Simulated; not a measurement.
Born–Oppenheimer molecular dynamics of CH₇AlClFSi (12 atoms, charge 0, multiplicity 1). It starts from a rough guess of a transition structure, not a stationary point.

Computed with UKS PBE0/STO-3G.

```json
{
  "ensemble": "NVE (velocity Verlet)",
  "time step": "0.5 fs",
  "steps asked": "150",
  "starting velocities drawn for": "100 K",
  "seed": "677192"
}
```

Frames 2.5 fs apart, positions in Å.

Velocities at 30.0 fs (Å/ps):

```
Al -2.55 -9.39 8.11
Si -2.82 -2.39 2.29
C 3.27 8.42 3.39
Cl 5.25 -2.32 -6.08
H -33.96 -7.70 2.91
F -0.01 11.71 -5.24
H -26.89 30.63 -2.99
H -19.50 17.19 -19.26
H 28.07 3.19 7.99
H 3.85 22.73 18.40
H -29.06 9.29 -14.87
H 0.60 3.04 -0.88
```

```xyz
12
Properties=species:S:1:pos:R:3 time_fs=30.0 energy_less_start_eV=-0.829 T=740
Al -0.326 0.616 0.302
Si 0.892 -0.864 0.987
C -1.054 0.387 -1.448
Cl -1.764 1.644 1.716
H 1.873 1.551 0.368
F 0.927 1.846 0.147
H 1.900 -0.998 -0.043
H 1.695 -0.079 1.909
H 0.634 -2.132 1.567
H -1.861 1.074 -1.698
H -1.526 -0.615 -1.364
H -0.335 0.331 -2.254
12
Properties=species:S:1:pos:R:3 time_fs=32.5 energy_less_start_eV=-0.864 T=769
Al -0.339 0.597 0.322
Si 0.889 -0.873 0.995
C -1.048 0.406 -1.437
Cl -1.750 1.638 1.700
H 1.775 1.534 0.377
F 0.929 1.877 0.134
H 1.838 -0.936 -0.060
H 1.657 -0.045 1.878
H 0.699 -2.143 1.595
H -1.845 1.135 -1.659
H -1.588 -0.572 -1.412
H -0.329 0.343 -2.265
12
Properties=species:S:1:pos:R:3 time_fs=35.0 energy_less_start_eV=-1.136 T=977
Al -0.367 0.586 0.338
Si 0.894 -0.889 1.008
C -1.047 0.423 -1.425
Cl -1.733 1.630 1.682
H 1.769 1.484 0.418
F 0.928 1.913 0.118
H 1.806 -0.909 -0.107
H 1.652 -0.022 1.888
H 0.756 -2.183 1.634
H -1.800 1.197 -1.637
H -1.626 -0.499 -1.473
H -0.331 0.368 -2.269
12
Properties=species:S:1:pos:R:3 time_fs=37.5 energy_less_start_eV=-1.303 T=1108
Al -0.405 0.584 0.351
Si 0.906 -0.909 1.024
C -1.050 0.440 -1.415
Cl -1.714 1.621 1.663
H 1.768 1.452 0.460
F 0.927 1.948 0.104
H 1.792 -0.919 -0.158
H 1.678 -0.022 1.922
H 0.810 -2.219 1.665
H -1.733 1.263 -1.627
H -1.663 -0.445 -1.535
H -0.344 0.408 -2.244
12
Properties=species:S:1:pos:R:3 time_fs=40.0 energy_less_start_eV=-1.519 T=1273
Al -0.450 0.588 0.361
Si 0.925 -0.933 1.043
C -1.055 0.460 -1.408
Cl -1.695 1.612 1.643
H 1.684 1.489 0.466
F 0.930 1.977 0.093
H 1.776 -0.963 -0.171
H 1.719 -0.063 1.949
H 0.860 -2.231 1.676
H -1.667 1.341 -1.629
H -1.708 -0.415 -1.589
H -0.334 0.451 -2.213
12
Properties=species:S:1:pos:R:3 time_fs=42.5 energy_less_start_eV=-1.537 T=1288
Al -0.497 0.594 0.369
Si 0.950 -0.958 1.064
C -1.067 0.482 -1.405
Cl -1.677 1.604 1.624
H 1.651 1.525 0.490
F 0.929 2.004 0.082
H 1.754 -1.036 -0.136
H 1.768 -0.148 1.958
H 0.896 -2.240 1.676
H -1.617 1.415 -1.633
H -1.739 -0.368 -1.629
H -0.283 0.484 -2.183
12
Properties=species:S:1:pos:R:3 time_fs=45.0 energy_less_start_eV=-1.387 T=1173
Al -0.541 0.599 0.373
Si 0.976 -0.980 1.085
C -1.082 0.508 -1.410
Cl -1.661 1.598 1.608
H 1.696 1.539 0.546
F 0.922 2.029 0.070
H 1.754 -1.133 -0.092
H 1.837 -0.249 1.963
H 0.909 -2.274 1.682
H -1.581 1.462 -1.638
H -1.756 -0.299 -1.660
H -0.230 0.495 -2.125
12
Properties=species:S:1:pos:R:3 time_fs=47.5 energy_less_start_eV=-1.273 T=1083
Al -0.578 0.600 0.372
Si 1.003 -1.000 1.106
C -1.095 0.540 -1.421
Cl -1.650 1.596 1.597
H 1.676 1.615 0.553
F 0.915 2.047 0.063
H 1.790 -1.247 -0.074
H 1.939 -0.342 1.984
H 0.889 -2.327 1.694
H -1.564 1.490 -1.652
H -1.786 -0.246 -1.696
H -0.200 0.483 -2.039
12
Properties=species:S:1:pos:R:3 time_fs=50.0 energy_less_start_eV=-1.042 T=907
Al -0.604 0.595 0.365
Si 1.028 -1.020 1.126
C -1.107 0.575 -1.433
Cl -1.643 1.599 1.593
H 1.639 1.717 0.543
F 0.907 2.060 0.058
H 1.841 -1.364 -0.063
H 2.051 -0.425 2.009
H 0.836 -2.361 1.702
H -1.564 1.531 -1.687
H -1.820 -0.211 -1.738
H -0.173 0.455 -1.971
12
Properties=species:S:1:pos:R:3 time_fs=52.5 energy_less_start_eV=-1.046 T=909
Al -0.618 0.582 0.352
Si 1.055 -1.038 1.145
C -1.122 0.609 -1.446
Cl -1.643 1.608 1.595
H 1.694 1.785 0.589
F 0.890 2.071 0.051
H 1.869 -1.464 -0.025
H 2.135 -0.512 2.017
H 0.754 -2.352 1.705
H -1.560 1.579 -1.742
H -1.828 -0.166 -1.773
H -0.150 0.427 -1.946
12
Properties=species:S:1:pos:R:3 time_fs=55.0 energy_less_start_eV=-1.145 T=985
Al -0.620 0.562 0.334
Si 1.083 -1.056 1.162
C -1.137 0.643 -1.462
Cl -1.647 1.621 1.604
H 1.704 1.866 0.607
F 0.873 2.078 0.046
H 1.866 -1.541 0.042
H 2.172 -0.600 2.009
H 0.647 -2.313 1.713
H -1.529 1.610 -1.803
H -1.823 -0.120 -1.800
H -0.168 0.417 -1.954
12
Properties=species:S:1:pos:R:3 time_fs=57.5 energy_less_start_eV=-1.253 T=1069
Al -0.611 0.537 0.314
Si 1.108 -1.072 1.176
C -1.147 0.674 -1.481
Cl -1.656 1.638 1.617
H 1.634 1.965 0.576
F 0.856 2.080 0.045
H 1.853 -1.607 0.096
H 2.185 -0.671 2.012
H 0.522 -2.266 1.740
H -1.481 1.634 -1.859
H -1.839 -0.094 -1.826
H -0.221 0.431 -1.993
```

Of the whole run (75 fs, mean temperature of the second half 1067 K): The conserved energy stayed within 0.22 meV per atom of its start (net change -0.0049 meV per atom), so the integration is sound. The system heated up, since it started high on the potential surface and ran downhill. A run of 0.075 ps of so small a system gives no equilibrium averages. The orbitals stay closed-shell, which can raise the energy where a bond breaks towards radicals; this wasn't checked here. Limits of this set-up: minimal basis.

The run took 12 min on 1 thread of Arm Neoverse V1 (shared host), peak memory 0.17 GiB.
